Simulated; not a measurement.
Reactions of CH$_{7}$FGeSi, SMILES `[F][GeH2][CH2][SiH3]`.

Isolated molecules relaxed with PBE0-D4/def2-TZVP; ΔE leaves out vibrations. CCSD(T)/CBS adds triple-zeta CCSD(T) − MP2 to the extrapolated MP2 energy (def2 sets, frozen cores). This one scheme is used for every species. Functionals use def2-TZVPP. B3LYP here is the variant with VWN-RPA as its local correlation; programs differ in this. Triplets are unrestricted, without spin–orbit coupling. Elements past krypton have def2 core potentials. For Br, Ge, Sn outer-core shells are correlated without core-valence functions, which leaves a few kJ/mol of doubt a bond. Scalar relativity is left out up to krypton. One conformer a species, not always the lowest.

| reaction | B3LYP-D4 (eV) | CCSD(T)/CBS(def2) (eV) |
| --- | --- | --- |
| `[F][GeH2][CH2][SiH3]` + PH₃ → `[SiH3][CH2][GeH2][PH2]` + H–F | 0.43 | 0.33 |
| `[F][GeH2][CH2][SiH3]` + `[BH2][SnH2][CH3]` → `[BH2][SnH]([CH3])[SiH3]` + `[CH3][GeH2][F]` | -0.36 | -0.34 |
| `[F][GeH2][CH2][SiH3]` + H–F → `[F][GeH2][F]` + `C[SiH3]` | -0.80 | -0.64 |
| `[F][GeH2][CH2][SiH3]` + `FCS` → `FCSC[SiH3]` + `[F][GeH3]` | 0.47 | 0.54 |
| `[F][GeH2][CH2][SiH3]` + HBr → `[F][GeH2][Br]` + `C[SiH3]` | -0.93 | -0.83 |
| `[F][GeH2][CH2][SiH3]` + `F[SiH](Cl)Cl` → `[F][GeH2][Cl]` + `F[SiH](Cl)C[SiH3]` | 0.03 | 0.11 |
| `[F][GeH2][CH2][SiH3]` + HCl → `[SiH3][CH2][GeH2][Cl]` + H–F | -0.14 | -0.20 |
| `[F][GeH2][CH2][SiH3]` + H₂ → `[CH3][GeH2][F]` + SiH₄ | -0.25 | -0.19 |
| `[F][GeH2][CH2][SiH3]` → `[CH2]` (triplet) + `[F][GeH2][SiH3]` | 4.66 | 4.84 |
| `[F][GeH2][CH2][SiH3]` + H₂O → `[OH][GeH2][CH2][SiH3]` + H–F | 0.41 | 0.35 |

Largest T1 diagnostic: 0.013, for PH₃.

Wall times of runs on species here (2 to 13 atoms): PBE0-D4/def2-TZVPP single point (25 runs), 0.05 to 5.5 s each; PBE0-D4/def2-TZVP vibrational analysis (19 runs), 0.15 s to 3 min each. They ran on 2 to 4 threads of various AMD EPYC, Arm Neoverse and Intel Xeon processors (where recorded). Some hosts were shared, and the program was a development build.
